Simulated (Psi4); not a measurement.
H$_{3}$Cl$_{3}$OSiTi, triplet, geometry from GFN2-xTB (such geometries of metal compounds can be far from the true shape) (the multiplicity is a formal guess). Base run: PBE0/STO-3G in Psi4 1.11.

Psi4 was given this input:
```
memory 2 GB

molecule {
0 3
  Ti   -0.04057289    0.34722323    0.06469594
  Cl   -0.90609797    2.23164855    0.81235588
  Cl    0.34105284   -0.50987208    2.05944170
  Cl   -1.82427451   -0.22020241   -1.10388905
  O     1.29011919   -0.30758587   -0.90881688
  Si    1.80116021   -1.73649095   -1.39436804
  H     3.18518706   -1.88985918   -0.88816308
  H     1.87296690   -1.68040312   -2.87350873
  H     0.91568726   -2.82384729   -0.92439606
}

set basis sto-3g
set reference uks

energy('pbe0')
print_variables()
```

Variants of this job, named by their change:

```csv
change,ΔE vs base (kcal/mol),<S^2>,SCF cycles,dipole (D)
base,0.000,2.005,15,5.08
charge = -1; multiplicity = 2,-70.7,0.752,10,-
charge = 1; multiplicity = 4,205.6,3.760,22,-
charge = 0; multiplicity = 1,-125.3,0.000,9,4.65
charge = 0; multiplicity = 5,175.9,6.005,25,4.99
charge = 2; multiplicity = 3,417.6,2.026,42,-
charge = 0; multiplicity = 7,393.0,12.004,23,4.69
charge = 1; multiplicity = 2,82.7,0.761,14,-
```

Open shells are given as the SCF converged; they aren't shown to be the lowest states, and a large step between rows can be another state.

All states are at the same geometry, so the differences are vertical. Another spin state of an ion may lie lower. Anions depend strongly on diffuse functions, and one that lies above the neutral species isn't bound at this level. A row whose <S^2> is well above S(S+1) is a mixture of spin states.
